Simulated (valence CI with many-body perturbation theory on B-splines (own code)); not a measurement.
## Missing levels of Ds XCVII

Computed by relativistic CI+MBPT: four valence electrons over a frozen Dirac-Fock core [Ne], a basis of 11 s, 11 p, 9 d, 7 f, 5 g, 2 h, 1 i functions for each j, with the one-electron correlation potential Σ1 (screened to all orders), the two-electron term Σ2, the three-electron term Σ3, Breit, model QED; selected single and double excitations, second order for the rest (own B-spline code, finite nucleus).

The last digits are not significant, and no measured levels were compared; by estimate large intervals hold to a few tenths of a per cent, small ones and those within an open d or f shell to about a per cent.

| Level | E (× 10³ cm⁻¹) |
| --- | --- |
| (3s^2 3p1/2^2) J=0 | 0.00 |
| (3s^2 3p1/2 3p3/2) J=1 | 21688 |
| (3s^2 3p1/2 3p3/2) J=2 | 21790 |
| (3s 3p1/2^2 3p3/2) J=2 | 24313 |
| (3s 3p1/2^2 3p3/2) J=1 | 24588 |
| (3s^2 3p1/2 3d3/2) J=2 | ? |
| (3s^2 3p1/2 3d3/2) J=1 | ? |
| (3s 3p1/2^2 3d3/2) J=1 | 27327 |
| (3s 3p1/2^2 3d3/2) J=2 | ? |
| (3s^2 3p1/2 3d5/2) J=2 | 28953 |
| (3s^2 3p1/2 3d5/2) J=3 | 28992 |
| (3s 3p1/2^2 3d5/2) J=3 | 31590 |
| (3s 3p1/2^2 3d5/2) J=2 | 31799 |
| (3s^2 3p3/2^2) J=2 | ? |
| (3s^2 3p3/2^2) J=0 | 43890 |
| (3s 3p1/2 3p3/2^2) J=2 [a] | 45833 |
| (3s 3p1/2 3p3/2^2) J=3 | 46101 |
| (3s 3p1/2 3p3/2^2) J=0 | 46192 |
| (3s 3p1/2 3p3/2^2) J=2 [b] | ? |
| (3s 3p1/2 3p3/2^2) J=1 [a] | ? |

Levels are named by their leading jj configuration (3d3/2^4 stands for four electrons in 3d with j = 3/2), which in mixed levels can hold well under half, so a name can repeat and another be missing. Letters in brackets count levels of one name in rising energy.

(1) The levels stand in rising order. What does the calculation give for the missing energies?

## Answers

(1) (3s^2 3p1/2 3d3/2) J=2 24627; (3s^2 3p1/2 3d3/2) J=1 25375; (3s 3p1/2^2 3d3/2) J=2 27437; (3s^2 3p3/2^2) J=2 43618; (3s 3p1/2 3p3/2^2) J=2 [b] 46352; (3s 3p1/2 3p3/2^2) J=1 [a] 46402.

Timing: the calculation behind this took 5 min on one thread of AMD EPYC 7R43 (Zen 3). The host was shared, so the time is rough.
